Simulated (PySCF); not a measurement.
# Stretching HAt

Set-up: basis H def2-TZVP, At def2-TZVP with ECP60; scalar-relativistic core potentials; PySCF 2.14. Energies in eV from H + At in their ground configurations at the same level. State: ¹Σ⁺ (singlet), closed shell.

All columns are r²SCAN. A positive dipole means H(−)At(+).

```tsv
R (Å)	E (eV)	μ (D)	Mulliken charge on H (basis-dependent)	HOMO (eV)	LUMO (eV)	Mayer bond order	⟨S²⟩
1.463	-2.365	-0.26	0.09	-6.74	-0.16	1.00	0.00
1.531	-2.750	-0.22	0.10	-6.73	-0.58	0.99	0.00
1.599	-2.970	-0.19	0.11	-6.72	-1.00	0.99	0.00
1.650	-3.052	-0.17	0.11	-6.71	-1.31	0.99	0.00
1.701	-3.077	-0.15	0.11	-6.70	-1.62	0.99	0.00
1.752	-3.057	-0.14	0.11	-6.70	-1.91	0.99	0.00
1.820	-2.976	-0.12	0.11	-6.69	-2.30	0.98	0.00
1.905	-2.809	-0.11	0.10	-6.69	-2.75	0.98	0.00
2.007	-2.548	-0.09	0.10	-6.68	-3.26	0.99	0.00
2.143	-2.142	-0.09	0.09	-6.69	-3.86	0.99	0.00
```

A fit through these points gives, at Re = 1.702 Å, μ = -0.15 D and dμ/dR = 0.315 D/Å; the reduced mass is 1.003 u.

How strong is the fundamental in the double-harmonic approximation, I = 42.26·(dμ/dR)²/μred km/mol?

I = 42.26·(0.315)²/1.003 = 4.18 km/mol at r²SCAN.

Spin–orbit coupling is left out, which matters for elements this heavy, above all for dissociation energies.
